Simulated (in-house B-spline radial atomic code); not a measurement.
Ionisation energies along the 56-electron series, configuration [Kr] 4d10 4f10, as differences of self-consistent energies. Dirac energy differences include first-order Breit, QED and recoil terms. NIST's values go from ground level to ground level; the uncertainty of those that are theory runs from under 0.1 % in few-electron ions to several per cent in heavy many-electron ones. Computed with a B-spline radial code for spherical atoms: Dirac-Hartree-Fock, average of the configuration, finite nuclei.

For ions that NIST doesn't list, the configuration is carried over from the isoelectronic series.

| ion | configuration after | ionisation energy (eV) | IE/(q+1)² (eV) | Breit and QED recoil part (eV) | tabulated value (eV) | tabulated kind | computed minus tabulated (eV) |
| --- | --- | --- | --- | --- | --- | --- | --- |
| No46+ | [Kr] 4d10 4f9 | 2407.7 | 1.0899 | -0.73535 | 2290 | tabulated theory | 118 |
| Lr47+ | [Kr] 4d10 4f9 | 2502.2 | 1.086 | -0.7958 | 2380 | tabulated theory | 122 |
| Rf48+ | [Kr] 4d10 4f9 | 2598.5 | 1.0823 | -0.85888 | - | - | - |
| Db49+ | [Kr] 4d10 4f9 | ? | ? | ? | - | - | - |
| Sg50+ | [Kr] 4d10 4f9 | 2796.1 | 1.075 | -0.99324 | - | - | - |
| Bh51+ | [Kr] 4d10 4f9 | 2897.5 | 1.0716 | -1.0646 | - | - | - |
| Hs52+ | [Kr] 4d10 4f9 | 3000.6 | 1.0682 | -1.1388 | - | - | - |
| Mt53+ | [Kr] 4d10 4f9 | 3105.4 | 1.0649 | -1.216 | - | - | - |
| Ds54+ | [Kr] 4d10 4f9 | 3211.9 | 1.0618 | -1.2962 | - | - | - |
| Rg55+ | [Kr] 4d10 4f9 | 3320.1 | 1.0587 | -1.3795 | - | - | - |
| Cn56+ | [Kr] 4d10 4f9 | ? | ? | ? | - | - | - |
| Fl58+ | [Kr] 4d10 4f9 | ? | ? | ? | - | - | - |
| Mc59+ | [Kr] 4d10 4f9 | 3769.9 | 1.0472 | -1.7455 | - | - | - |
| Lv60+ | [Kr] 4d10 4f9 | 3886.6 | 1.0445 | -1.8458 | - | - | - |
| Ts61+ | [Kr] 4d10 4f9 | 4005.0 | 1.0419 | -1.9497 | - | - | - |
| Og62+ | [Kr] 4d10 4f9 | 4125.1 | 1.0393 | -2.0574 | - | - | - |

Task: Fill in the row of Db49+.

Result: ionisation energy (eV): 2696.4; IE/(q+1)² (eV): 1.0786; Breit and QED recoil part (eV): -0.92468.

Task: Fill in the row of Cn56+.

Result: ionisation energy (eV): 3430.0; IE/(q+1)² (eV): 1.0557; Breit and QED recoil part (eV): -1.466.

Task: Fill in the row of Fl58+.

Result: ionisation energy (eV): 3654.9; IE/(q+1)² (eV): 1.0499; Breit and QED recoil part (eV): -1.6489.

Where a p, d or f electron is removed, the computed value is a mean over both j, so it misses the tabulated one by a part of the spin-orbit splitting; averaging over terms and missing correlation add to the gap, relatively most at low charge.

Run times: 32 timed runs behind this took 0.56 to 2.9 s of wall time each (median 0.9 s), on one thread (processor not recorded).
